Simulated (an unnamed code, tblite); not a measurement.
Species of one formula, Si₂GeH₈ (singlet), each relaxed with PBE-D4/def2-SVP in the unnamed code.

The xTB rows come from tblite. Correlated methods freeze 19 core orbitals; core or outer-core shells of Ge are correlated, in sets that lack core-valence functions.

Other spin states weren't relaxed.

A: Ge(SiH3)2H2 (Si2GeH8)

Cartesian coordinates in Å:
```
Ge 0.241 0.801 -0.535
Si 1.722 -1.018 -0.056
Si -1.903 0.415 0.458
H 1.887 -1.157 1.434
H 3.076 -0.797 -0.676
H 1.143 -2.298 -0.597
H -1.753 0.275 1.949
H -2.491 -0.859 -0.088
H -2.850 1.549 0.170
H 0.086 0.961 -2.073
H 0.842 2.126 0.013
```

B: n-GeSiSiH8 (Si₂GeH₈)

Cartesian coordinates in Å:
```
Ge 1.038 -0.357 -1.645
Si 0.046 0.998 0.063
Si -1.083 -0.362 1.615
H -0.065 -1.088 -2.455
H 1.963 -1.429 -1.009
H 1.883 0.499 -2.627
H 1.120 1.788 0.766
H -0.917 1.972 -0.567
H -1.762 0.461 2.677
H -0.101 -1.292 2.277
H -2.122 -1.190 0.906
```

Problem. Estimate which lies lowest at each level, and how far above it the others are (kcal/mol).

Solution. 
| level | A | B |
| --- | --- | --- |
| GFN1-xTB | 0.0 | 13.5 |
| GFN2-xTB | 0.0 | 13.6 |
| HF/STO-3G | 0.0 | 3.8 |
| HF/def2-TZVP | 0.0 | 3.7 |
| PBE-D4/def2-SVP | 0.0 | 2.3 |
| PBE-D4/def2-TZVP | 0.0 | 2.6 |
| r2SCAN-D4/def2-TZVP | 0.0 | 3.0 |
| PBE0-D4/def2-SVP | 0.0 | 2.4 |
| PBE0-D4/def2-TZVP | 0.0 | 2.8 |
| CAM-B3LYP-D4/def2-TZVP | 0.0 | 3.4 |
| ωB97X-V/def2-TZVP | 0.0 | 3.0 |
| RPA@PBE/def2-TZVP | 0.0 | 3.9 |
| MP2/def2-TZVP | 0.0 | 4.5 |
| CCSD/def2-TZVP | 0.0 | 3.9 |
| CCSD(T)/def2-TZVP | 0.0 | 3.8 |
Point groups (tolerance 0.1 Å): A C2v, B not assigned.

Cost (inputs of 11 atoms), wall time on Intel Xeon Platinum 8488C: CCSD(T)/def2-TZVP single point in the unnamed code (2 runs), 32 to 33 s each on 2 threads. The hosts were shared with other jobs. The unnamed code was a development build.
